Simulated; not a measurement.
`N=[CH][AlH][F]` + H₂Se → `[F][AlH][SeH]` + `C=N` at 298.15 K and 1 bar (ligand exchange at the Al–C bond).

Computed with an electronic-structure code on PBE0-D4/def2-TZVP structures; ΔE is electronic, products minus reactants. CBS: MP2 limit from def2 TZ/QZ plus the TZ coupled-cluster correction, frozen cores. This one scheme is used for every species. For Se outer-core shells are correlated without core-valence functions, which leaves a few kJ/mol of doubt a bond. Scalar relativity is left out up to krypton. Each species was taken in one conformer, which may not be the lowest.

```json
{"species": "`N=[CH][AlH][F]`", "CCSD(T)/CBS energy (Eh)": "-436.40408", "H − E (kJ/mol)": "122.2", "S (J/(mol·K))": "308.5"}
{"species": "H₂Se", "CCSD(T)/CBS energy (Eh)": "-2401.89790", "H − E (kJ/mol)": "45.8", "S (J/(mol·K))": "219.1"}
{"species": "`[F][AlH][SeH]`", "CCSD(T)/CBS energy (Eh)": "-2743.83001", "H − E (kJ/mol)": "61.7", "S (J/(mol·K))": "306.0"}
{"species": "`C=N`", "CCSD(T)/CBS energy (Eh)": "-94.52360", "H − E (kJ/mol)": "115.3", "S (J/(mol·K))": "227.0"}
```

H − E and S are ideal-gas, rigid-rotor, harmonic terms from PBE0-D4/def2-TZVP, for one conformer and one mirror image of each species. 1 Eh = 2625.50 kJ/mol, R = 8.31446 J/(mol·K).

**Question.** By hand: ΔE, ΔH, ΔS and ΔG.

**Answer.** ΔE = (-2743.83001) + (-94.52360) − (-436.40408) − (-2401.89790) = -0.05163 Eh = -135.6 kJ/mol. Δ(H − E) = 61.7 + 115.3 − 122.2 − 45.8 = 9.0, so ΔH = -126.6 kJ/mol. ΔS = 306.0 + 227.0 − 308.5 − 219.1 = 5.4 J/(mol·K). ΔG = -126.6 − 298.15 × (5.4)/1000 = -128.2 kJ/mol.

**Question.** By hand: the equilibrium constant, and the temperature at which ΔG would vanish if ΔH and ΔS stayed fixed.

**Answer.** log₁₀ K = −ΔG/(RT ln 10) = 22.5. ΔH and −TΔS have one sign here, so there is no such temperature.

The number of gas molecules stays the same, so ΔS is small and ΔH decides. A doubt of 5 kJ/mol in ΔE shifts log₁₀ K by 0.9 here. Other conformers and mirror images would add mixing entropy, several J/(mol·K) or more a flexible species. These are equilibria of isolated gas molecules and say nothing of rates. Largest T1 diagnostic: 0.013 (customary marks: 0.02 for closed shells, 0.045 for open ones).

ΔS is within the doubt of such terms, so its sign, and with it that verdict, could turn.

Wall times of runs on species here (3 to 7 atoms): PBE0-D4/def2-TZVP relaxation (4 runs), 3.7 to 35 s each; PBE0-D4/def2-TZVP vibrational analysis (4 runs), 4.5 s to 2.8 min each. They ran on 2 threads of AMD EPYC 7R13 or Intel Xeon at 2.5 GHz (where recorded). Some hosts were shared, so the times are rough. The program was a development build.
